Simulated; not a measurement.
C₂H₅F₃NTa⁺, that is Ta(NEt)F3 with one electron fewer. Total charge 1; doublet. Geometry PBE-D4/def2-SVP, that of the neutral singlet; atoms count from 1.

```xyz
12

Ta   -1.276    1.739   -0.504
N    -0.263    0.518    0.286
C     0.560   -0.501    0.862
C     0.982   -1.562   -0.159
H     1.464   -0.031    1.314
H     0.012   -0.983    1.704
H     1.617   -2.335    0.320
H     0.094   -2.064   -0.595
H     1.558   -1.103   -0.988
F    -1.729    3.009    0.834
F    -2.796    0.821   -1.179
F    -0.225    2.492   -1.896
```

In the def2 sets Ta takes a core potential; there is no spin–orbit coupling.

Problem. Estimate the Mulliken populations from the PBE0/def2-TZVP orbitals of the program.

Solution. 
| atom | charge (e) | spin (α − β) | d electrons |
| --- | --- | --- | --- |
| Ta1 | 1.79 | 0.07 | 2.43 |
| N2 | -0.33 | 0.68 | – |
| C3 | -0.12 | 0.00 | – |
| C4 | -0.39 | 0.00 | – |
| H5 | 0.23 | 0.09 | – |
| H6 | 0.23 | 0.09 | – |
| H7 | 0.19 | 0.00 | – |
| H8 | 0.17 | 0.01 | – |
| H9 | 0.17 | 0.01 | – |
| F10 | -0.32 | 0.00 | – |
| F11 | -0.31 | 0.03 | – |
| F12 | -0.31 | 0.03 | – |
Mulliken values depend strongly on the basis.

Problem. Where does the spin sit?

Solution. Summed by element: Ta 0.07, N 0.68, C 0.00, H 0.19, F 0.06, of 1 unpaired in all. Largest on single atoms: N2 0.68, H5 0.09, H6 0.09.

Problem. And the Mayer bond orders between heavy atoms (over 0.3)?

Solution. Ta1–N2 1.57 (1.77 Å); Ta1–F10 1.08 (1.90 Å); Ta1–F11 1.10 (1.90 Å); Ta1–F12 1.10 (1.90 Å); N2–C3 1.01 (1.43 Å); C3–C4 1.02 (1.53 Å).
